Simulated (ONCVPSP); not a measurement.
## Building the ONCV potential for arsenic (As) (PBE, scalar-relativistic).

ONCVPSP 4.0.1 was run on this input:

```
# ATOM AND REFERENCE CONFIGURATION
# atsym  z   nc   nv     iexc    psfile
  As 33.00    3    5        4      upf
#
#   n    l    f
    1    0    2.00
    2    0    2.00
    2    1    6.00
    3    0    2.00
    3    1    6.00
    3    2   10.00
    4    0    2.00
    4    1    3.00
#
# PSEUDOPOTENTIAL AND OPTIMIZATION
# lmax
    2
#
#   l,   rc,      ep,       ncon, nbas, qcut
    0    0.40    0.00    4    7   37.80
    1    0.90    0.00    3    6   14.60
    2    0.95    0.00    5   10   16.20
#
# LOCAL POTENTIAL
# lloc, lpopt,  rc(5),   dvloc0
    4    3    0.30    0.00
#
# VANDERBILT-KLEINMAN-BYLANDER PROJECTORs
# l, nproj, debl
    0    3    3.50
    1    3    3.30
    2    2    0.90
#
# MODEL CORE CHARGE
# icmod, fcfact, rcfact
    0    0.00    0.00
#
# LOG DERIVATIVE ANALYSIS
# epsh1, epsh2, depsh
   -8.00    5.00    0.04
#
# OUTPUT GRID
# rlmax, drl
    6.00    0.01
#
# TEST CONFIGURATIONS
# ncnf
    4
# nvcnf
#   n    l    f
    5
    3    0    2.00
    3    1    6.00
    3    2   10.00
    4    0    2.00
    4    1    2.00
#
    5
    3    0    2.00
    3    1    6.00
    3    2   10.00
    4    0    2.00
    4    1    1.00
#
    5
    3    0    2.00
    3    1    6.00
    3    2   10.00
    4    0    2.00
    4    1    0.00
#
    5
    3    0    2.00
    3    1    6.00
    3    2    9.00
    4    0    2.00
    4    1    3.00
#
```

Command:

```bash
oncvpsp.x < As.dat > As.out
```

The program printed (shortened: citation, most of the input echo, consistency checks and plot data are left out):

```
ONCVPSP  (Optimized Norm-Conservinng Vanderbilt PSeudopotential)
scalar-relativistic version 4.0.1

#   n    l    f        energy (Ha)
    1    0    2.00    -4.3068475E+02
    2    0    2.00    -5.4637418E+01
    2    1    6.00    -4.7908348E+01
    3    0    2.00    -6.9936029E+00
    3    1    6.00    -4.9125576E+00
    3    2   10.00    -1.4936966E+00
    4    0    2.00    -5.3265325E-01
    4    1    3.00    -1.9091332E-01

Reference configufation results
  iterations    23
  all-electron total energy (Ha)   -2.26080651D+03

Begin loop to  construct optimized pseudo wave functions
and semi-local pseudopoentials for all angular momenta

   Wellstate for l =  0  n =  5
     eigenvalue =   2.9673
     asymptotic potential =   3.4673
     half-point radius =  1.8063

Calculating optimized projector #   1

 for l=   0

    Fraction of norm inside rc  0.154689
    Optimizing pswf for qcut=  37.79 a_B^-1,  ecut= 714.04 Ha

optimize: ERROR ps0norm > uunorm, code will stop
```

The run stopped because the continuity conditions at rc already need more norm inside rc than the all-electron wave has, so norm conservation cannot be met.

The run took about 0.17 s on one core of a shared server CPU.
